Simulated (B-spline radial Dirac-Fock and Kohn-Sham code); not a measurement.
## Elastic scattering of 3.93 keV electrons by the free seaborgium atom

The computed values come from a radial B-spline solver: relativistic (Dirac) partial waves in the static field of the Dirac-Fock atom with Furness-McCarthy exchange, without polarisation or absorption potentials.

```csv
θ (°),dσ/dΩ (a₀²/sr),Sherman function
5,51.9,0.000
10,8.08,0.001
15,2.49,0.009
20,1.16,0.012
25,0.652,-0.002
30,0.400,-0.032
35,0.265,-0.061
40,0.191,-0.060
45,0.147,-0.018
50,0.117,0.055
55,0.0934,0.133
60,0.0729,0.190
65,0.0553,0.199
70,0.0412,0.127
75,0.0317,-0.046
80,0.0275,-0.262
85,0.0284,-0.376
90,0.0332,-0.338
95,0.0401,-0.224
100,0.0464,-0.100
105,0.0498,0.012
110,0.0484,0.116
115,0.0417,0.221
120,0.0308,0.345
125,0.0184,0.520
130,0.00825,0.737
135,0.00482,0.161
140,0.0121,-0.454
145,0.0324,-0.359
150,0.0662,-0.252
155,0.111,-0.178
160,0.162,-0.126
165,0.213,-0.086
170,0.255,-0.054
175,0.284,-0.026
```

The total elastic cross section is 6.40 a₀², the first transport cross section 0.761 a₀² and the second, weighted with (3/2) sin²θ, 0.851 a₀². The mean deflection is ⟨1 − cos θ⟩ = 0.119, and 4.9 % of the collisions scatter beyond 90°.

On this grid of angles the cross section has minima near 80°, 135°.
